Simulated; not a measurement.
Results of a calculation; reference values are marked as such.
All-electron atom: Ra72+ in [Ne] 3s2 3p4.

Level of theory: Dirac Kohn-Sham, BLYP, spin-unpolarised, spherical densities, finite nucleus; open shells fill j = l - 1/2 first; Fermi nuclear charge, rms radius 5.7211 fm (a radial shooting solver on a logarithmic mesh with Libxc functionals).

Energy parts (eV):
total: -506484.40
kinetic: 634493.04
electron-nucleus: -1179664.96
Hartree: 44522.63
exchange-correlation: -5835.11

Orbitals (lengths in bohr, moments of r in powers of bohr; r(max) is where P^2 peaks):
orbital  occ.  eigenvalue (eV)       <r^4>  <1/r>    r(max)
1s1/2       2        -110271.9   2.473e-07  113.4  0.008783
2s1/2       2        -25213.19  0.00003273  28.71   0.05167
2p1/2       2        -24591.38  0.00001882  28.61   0.03724
2p3/2       4        -21454.77  0.00003265  21.87   0.04553
3s1/2       2        -10050.41   0.0009152  11.30    0.1402
3p1/2       2        -9817.886   0.0007514  11.21    0.1294
3p3/2       2        -8978.176    0.001076  9.366    0.1440

The highest occupied level is 3p3/2 at -8978.2 eV. The density falls to 0.001 e/bohr^3 at r = 0.47 bohr. Summed over all electrons, <r^2> = 0.1785 bohr^2, which gives a Langevin (diamagnetic) susceptibility term of -0.141 x 10^-6 cm^3/mol.

Timing: the run behind this took 0.04 s of wall time on one thread (processor not recorded).
